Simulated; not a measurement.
An input meant for the cluster CuBr₂ (charge 0, doublet; atoms displaced at random, 0.15 Å in each coordinate).

```yaml
crystal:
  periodic: [false, false, false]
  atoms:
    - {symbol: Cu, position_ang: [-0.065658, -0.002379, -0.171211]}
    - {symbol: Br, position_ang: [-1.418754, 1.418289, -1.316755]}
    - {symbol: Br, position_ang: [1.116825, -1.444768, 1.326003]}
basis:
  gaussian: {orbitals: ANO-RCC-VTZP}
magnetization: {spin_polarized: true, initial_magnetization: 1}
hamiltonian: {xc: {name: HF}}
correlation: {active_space: {window: {electrons: 6, orbitals: 2}}}
```

```sh
$ dft run in.yaml --threads 4 --pin off --events-out ev --progress --plain --max-ram 3916MiB
```

Shortened log:

```
Error: invalid value for `correlation.active_space`: it starts from restricted Hartree–Fock orbitals; set hamiltonian.xc: hf without magnetization.spin_polarized
```

DK, ANO-RCC and x2c sets are all-electron and run with scalar relativity unless a key says otherwise.

Run time: the run behind this (3 atoms in its input) lasted 0.05 s of wall time on 4 threads of Arm Neoverse V2. The host was shared, and the program was a development build.
